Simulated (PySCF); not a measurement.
Isomers of C6H6FN.

All values: PBE0/pcSseg-1 (PySCF) at GFN2-xTB geometries, gas phase, one conformer each.

(1) Rank by dipole moment, lowest first.
A. `C#C[C@@H]1C=NC[C@H]1F`
B. `NC1=CC=C(F)C=C1`
C. `[CH3:1][C:2]#[C:3]/[CH:4]=[N:5]\[CH:6]=[CH:7]/[F:8]` with C4–N5–C6–C7 52°
D. `[CH2:1]=[C:2]1[CH2:3][C@@:4]1([C:5]#[N:6])[CH2:7][F:8]` with C3–C4–C7–F8 -67°
E. `Cc1ccc(F)cn1`
F. `Nc1cccc(F)c1`

(2) Rank by HOMO energy, lowest first.
A. `Nc1ccc(F)cc1`
B. `Cc1ccc(F)cn1`
C. `[CH3:1][C:2]#[C:3]/[CH:4]=[N:5]\[CH:6]=[CH:7]/[F:8]` with C4–N5–C6–C7 52°
D. `[CH2:1]=[C:2]1[CH2:3][C@@:4]1([C:5]#[N:6])[CH2:7][F:8]` with C3–C4–C7–F8 -67°
E. `Nc1ccccc1F`
F. `C#C[C@@H]1C=NC[C@H]1F`

(3) Rank by the lowest IAO charge on any atom, highest value first.
A. `Cc1ccc(F)cn1`
B. `c1c(F)c(N)ccc1`
C. `[CH2:1]=[C:2]1[CH2:3][C@@:4]1([C:5]#[N:6])[CH2:7][F:8]` with C3–C4–C7–F8 -67°

## Answers

(1) A (1.44 D), E (2.15 D), C (2.65 D), F (2.98 D), B (3.28 D), D (4.62 D).

(2) D (-8.49 eV), F (-7.52 eV), B (-7.36 eV), C (-6.49 eV), E (-6.03 eV), A (-5.88 eV).

(3) C (-0.322 e), A (-0.437 e), B (-0.508 e).

All values together:

| SMILES | μ (D) | HOMO (eV) | LUMO (eV) | lowest IAO charge (e) | highest IAO charge (e) | lowest Hirshfeld charge (e) | highest Hirshfeld charge (e) |
| --- | --- | --- | --- | --- | --- | --- | --- |
| CC#C/C=N\C=C/F | 2.65 | -6.49 | -1.49 | -0.438 (C) | +0.181 (H) | -0.142 (N) | +0.068 (H) |
| C=C1C[C@@]1(C#N)CF | 4.62 | -8.49 | -0.77 | -0.322 (F) | +0.180 (H) | -0.225 (N) | +0.078 (C) |
| C#C[C@@H]1C=NC[C@H]1F | 1.44 | -7.52 | -0.39 | -0.324 (F) | +0.204 (H) | -0.157 (N) | +0.094 (H) |
| Cc1ccc(F)cn1 | 2.15 | -7.36 | -0.97 | -0.437 (C) | +0.259 (C) | -0.153 (N) | +0.079 (C) |
| Nc1ccc(F)cc1 | 3.28 | -5.88 | -0.33 | -0.511 (N) | +0.267 (H) | -0.198 (N) | +0.130 (H) |
| Nc1ccccc1F | 1.79 | -6.03 | -0.09 | -0.508 (N) | +0.278 (H) | -0.196 (N) | +0.134 (H) |
| Nc1cccc(F)c1 | 2.98 | -6.12 | -0.10 | -0.503 (N) | +0.307 (C) | -0.190 (N) | +0.133 (H) |

Conformers: `[CH3:1][C:2]#[C:3]/[CH:4]=[N:5]\[CH:6]=[CH:7]/[F:8]` with C4–N5–C6–C7 52°; `[CH2:1]=[C:2]1[CH2:3][C@@:4]1([C:5]#[N:6])[CH2:7][F:8]` with C3–C4–C7–F8 -67°.

Run times: 7 timed runs behind this (PBE0/pcSseg-1 NMR shielding; inputs of 14 atoms) took 19 to 36 s of wall time each (median 20 s), on one thread of Arm Neoverse N1 or Arm Neoverse V1 (where recorded). Some hosts were shared, so the times are rough.
